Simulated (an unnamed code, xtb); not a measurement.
One start, two levels: [SnBr3]+, start shape: trigonal planar.

```xyz
4

Sn     0.0000     0.0000     0.0000
Br    -0.1360     1.8954    -1.7398
Br    -2.0507    -0.5633     1.4543
Br     2.1867    -1.3321     0.2855
```
Charge +1, spin multiplicity 1.

With GFN2-xTB in xtb 6.7.1 the first stationary point (minimum) lies 0.41 kcal/mol below the start; the intended bonds are there, in a shape that is trigonal planar; point group D3h.

Problem. What does B3LYP (VWN5)-D3(BJ)/def2-TZVP with def2 ECPs, restricted (unnamed code) give from the same start?

Solution. The same connectivity: the first stationary point (minimum) lies 11.5 kcal/mol below the start; the intended bonds are there, in a shape that is trigonal planar; point group D3h.
Bond lengths (Å): Sn1–Br2 2.405, Sn1–Br3 2.405, Sn1–Br4 2.405; angles (°): Br2–Sn1–Br3 120.0, Br2–Sn1–Br4 120.0, Br3–Sn1–Br4 120.0.  Bonds are judged by distance (1.2 times the sum of covalent radii, 1.32 for bridging hydrogen, 1.5 where pieces are held stiffly; atoms across a flat four-ring of two O, N, S or halogen bridges, and doubly bridged s-block atoms, are not joined).
